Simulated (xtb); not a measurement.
The xtb input:
```
$ xtb mol.xyz --gfn 0 --uhf 1 --alpb methanol --json

# file mol.xyz
23

C      1.51673722    -1.17841064    -0.51652139
N      1.57471507     0.23418042    -0.25344693
C      2.90033046     0.79848820    -0.26613600
C      0.65458206     0.79125486     0.62492997
C     -0.57120102     0.07703849     1.03899522
N     -1.45081329    -0.32682032    -0.07898795
C     -1.88421939     0.81694709    -0.85158422
C     -2.57962898    -1.09295807     0.39941081
H      2.09179180    -1.39157200    -1.41910800
H      1.93437294    -1.77739103     0.30543216
H      0.47883690    -1.46083258    -0.67766317
H      2.83855177     1.87737778    -0.13711493
H      3.53647366     0.39038272     0.53226862
H      3.37440419     0.58440677    -1.22574409
H      0.69397618     1.86522102     0.69466845
H     -0.31661178    -0.85510082     1.56107129
H     -1.12214499     0.72065043     1.74647474
H     -2.50886732     1.51198947    -0.26688852
H     -2.45879489     0.47111659    -1.71041852
H     -1.00461602     1.35034062    -1.20703805
H     -3.17546499    -1.41978338    -0.45271962
H     -3.22952213    -0.51796476     1.07976803
H     -2.21930020    -1.97452138     0.92948955
```

Question: Give the partial charges in atom order at the level GFN0-xTB with ALPB(methanol) in xtb.

Answer: C1 -0.02, N2 -0.56, C3 -0.02, C4 0.05, C5 0.17, N6 -0.59, C7 -0.01, C8 -0.03, H9 0.07, H10 0.06, H11 0.13, H12 0.07, H13 0.07, H14 0.07, H15 0.06, H16 0.04, H17 0.01, H18 0.06, H19 0.07, H20 0.09, H21 0.08, H22 0.06, H23 0.07

Question: Predict the total energy from GFN0-xTB with ALPB(methanol).

Answer: -26.9330 Eh. xtb reports a solvation free energy of exactly zero for this run, so the total shouldn't be used to judge the solvent's effect.
